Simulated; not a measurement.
Neutral dubnium inside a hard spherical wall (all orbitals vanish at R), configuration held at [Rn] 5f14 6d3 7s2 and not refilled when levels cross. Calculated with a radial shooting solver on a logarithmic mesh with Libxc functionals: scalar-relativistic Kohn-Sham, PBE, spin-unpolarised, spherical densities, point nucleus. Eigenvalues in eV, with the zero of energy where the potential of the charges vanishes at infinity; a dash marks a level that is unbound or too diffuse for the functional's potential to be trusted. A positive occupied level is held by the wall or, in an anion where self-interaction has pushed it up, behind a barrier. The pressure on the wall is -dE/dV.

R (bohr)  E (hartree)  kinetic (hartree)    e(6p)    e(5f)   e(7s)   e(6d)  e(7p, empty)  e(7d, empty)  pressure (GPa)
free      -39519.6226          50229.107  -36.851  -23.425  -6.417  -2.905        -1.192             -               0
15        -39519.6226          50229.107  -36.850  -23.424  -6.417  -2.904        -1.182         1.251        < 0.0001
12        -39519.6225          50229.108  -36.839  -23.412  -6.409  -2.894        -1.131         1.961         0.00143
8         -39519.6163          50229.157  -36.496  -23.060  -6.159  -2.598        -0.392         5.398           0.256
7         -39519.6031          50229.248  -36.044  -22.592  -5.800  -2.201         0.414         7.813            1.06
6         -39519.5608          50229.504  -35.052  -21.555  -4.921  -1.302         2.175        12.136            4.69
5         -39519.4195          50230.227  -32.968  -19.340  -2.671   0.734         6.322        20.641            23.1
4         -39518.9050          50232.518  -28.718  -14.669   3.705   5.578        17.294        39.525             140
3.5       -39518.1843          50235.607  -24.886  -10.335  11.269  10.589        29.538        58.161             401
2.5       -39511.8640          50262.160   -4.379   11.850  62.428  39.879        102.42        154.44            5720
2         -39496.6752          50321.784   31.579   44.528  156.00  90.560        220.98        296.19           32000

Timing: 11 timed runs behind this needed 0.21 to 0.26 s of wall time each (median 0.24 s), on one thread (processor not recorded).
